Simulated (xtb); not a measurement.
xtb input (GFN-FF):

```bash
xtb mol.xyz --gfnff --opt tight --chrg 0 --uhf 0
```
mol.xyz:
```
3

Hg     0.00000000     0.00000000     0.00000000
I     -0.00000000    -0.00000000    -2.61159500
I      0.00000000     0.00000000     2.61159500
```

End of the output:

```
         :::::::::::::::::::::::::::::::::::::::::::::::::::::
         ::                     SUMMARY                     ::
         :::::::::::::::::::::::::::::::::::::::::::::::::::::
         :: total energy              -0.073099437018 Eh    ::
         :: gradient norm              0.000203109330 Eh/a0 ::
         ::.................................................::
         :: bond energy               -0.065713807869 Eh    ::
         :: angle energy               0.000000000000 Eh    ::
         :: torsion energy             0.000000000000 Eh    ::
         :: repulsion energy           0.007068542478 Eh    ::
         :: electrostat energy        -0.012688104082 Eh    ::
         :: dispersion energy         -0.001766067544 Eh    ::
         :: HB energy                  0.000000000000 Eh    ::
         :: XB energy                  0.000000000000 Eh    ::
         :: bonded atm energy          0.000000000000 Eh    ::
         :: external energy            0.000000000000 Eh    ::
         :: add. restraining           0.000000000000 Eh    ::
         :: total charge              -0.000000000000 e     ::
         :::::::::::::::::::::::::::::::::::::::::::::::::::::

           -------------------------------------------------
          |                Property Printout                |
           -------------------------------------------------

molecular dipole:
                 x           y           z       tot (Debye)
 q only:        0.000      -0.000      -0.000       0.000
           -------------------------------------------------
          |                Geometry Summary                 |
           -------------------------------------------------

      molecular mass/u    :      454.4081108
   center of mass at/Å    :       -0.0000000      -0.0000000       0.0000000
  moments of inertia/u·Å² :        0.2062265E-31   0.1829558E+04   0.1829558E+04
rotational constants/cm⁻¹ :        0.8174329E+33   0.9214047E-02   0.9214047E-02

 * 2 selected distances

     #   Z          #   Z                                           value/Å
     1  80 Hg       2  53 I                                       2.6848475 (max)
     1  80 Hg       3  53 I                                       2.6848475

 * 1 distinct bonds (by element types)

   Z      Z             #   av. dist./Å        max./Å        min./Å
  53 I   80 Hg          2     2.6848475     2.6848475     2.6848475

optimized geometry written to: xtbopt.xyz

           -------------------------------------------------
          | TOTAL ENERGY               -0.073099437018 Eh   |
          | GRADIENT NORM               0.000203109330 Eh/α |
           -------------------------------------------------
########################################################################
[WARNING] Runtime exception occurred
-1- gfnff_setup: Could not read topology file.
########################################################################

------------------------------------------------------------------------
------------------------------------------------------------------------
 total:
 SCF:
 ANC optimizer:
Note: The following floating-point exceptions are signalling: IEEE_UNDERFLOW_FLAG IEEE_DENORMAL
normal termination of xtb
```
